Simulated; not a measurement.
Problem. The mean radii <r> (bohr) of the occupied orbitals of an atom or ion are listed with their occupations. All-electron calculation, scalar-relativistic Kohn-Sham, PBEsol, spin-unpolarised, spherical densities, finite nucleus; Fermi nuclear charge, rms radius of each element as measured or else 0.836 A^(1/3) + 0.57 fm. Program: a radial shooting solver on a logarithmic mesh with Libxc functionals.

orbital  occ.      <r>
1s          2  0.01529
2s          2  0.06424
2p          6  0.05872
3s          2   0.1634
3p          6   0.1650
3d         10   0.1489
4s          2   0.3246
4p          3   0.3356

Name the element and its charge.

Solution. Z = 85, astatine, charge +52: At52+ in [Ar] 3d10 4s2 4p3. The 1s radius gives Z: for a bare nucleus <r> = (2 gamma + 1)/(2Z) with gamma = sqrt(1 - (Z/c)^2), 0.01511 bohr for Z = 85, and screening makes it slightly larger (0.01529 here). The occupations add up to 33, and the charge is Z minus that.

Cost: the calculation behind this took 0.1 s on one thread (processor not recorded).
